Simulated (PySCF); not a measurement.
Someone meant to run CASSCF(3,5)/STO-3G in PySCF on C2H9InN (SMILES [CH3][In]([CH3])<-[NH3]), doublet, geometry from GFN2-xTB (such geometries of metal compounds can be far from the true shape) (the spin is typed, not shown lowest) (all electrons, no relativity).

Here is a job for PySCF.
```python
from pyscf import gto, scf, mcscf
import numpy

mol = gto.Mole()
mol.atom = '''
    In    0.303873    0.090224    0.406340
    C     1.094799    1.110018   -1.604304
    H     1.866839    0.517167   -2.089296
    H     1.484209    2.101252   -1.384685
    H     0.229312    1.199396   -2.258573
    C    -2.007091    0.461110    0.888775
    H    -2.494103   -0.446150    1.238827
    H    -2.458432    0.787926   -0.046589
    H    -2.119032    1.243907    1.634952
    N    -0.542201   -1.871601   -1.190130
    H    -1.501850   -1.563005   -1.297796
    H    -0.554721   -2.868793   -1.008037
    H    -0.072849   -1.718241   -2.075386
'''
mol.basis = 'sto-3g'
mol.charge = 0
mol.spin = 1
mol.verbose = 3
mol.build()

mf = scf.ROHF(mol)
mf.kernel()
mc = mcscf.CASSCF(mf, 5, 3)
mc.fix_spin_(ss=0.75)
mc.max_cycle_macro = 1
mc.kernel()
occ = numpy.linalg.eigvalsh(mc.fcisolver.make_rdm1(mc.ci, mc.ncas, mc.nelecas))[::-1]
ss = mc.fcisolver.spin_square(mc.ci, mc.ncas, mc.nelecas)[0]
print('natural occupations', occ.round(4), ' <S^2>', round(ss, 4))
```

What the program printed (banner, timings and long lists left out):

```
converged SCF energy = -5816.60793679518
CASSCF energy = -5816.61977751189
CASCI E = -5816.61977751189  E(CI) = -1.49747208002918  S^2 = 0.7500000
natural occupations [1.9748e+00 9.9970e-01 1.8900e-02 6.4000e-03 2.0000e-04]  <S^2> 0.75
```

Problem. Why isn't this the intended calculation, and what should change?

Solution. max_cycle_macro is too small. The CASSCF stops unconverged after one macro iteration, at -5816.61978 Eh. The printed lines give no warning of this ("converged" refers only to the ROHF step), so check `mc.converged`. Mend: leave the default.
```diff
 mc.fix_spin_(ss=0.75)
-mc.max_cycle_macro = 1
 mc.kernel()
```
The mended run converges to -5816.62539 Eh.
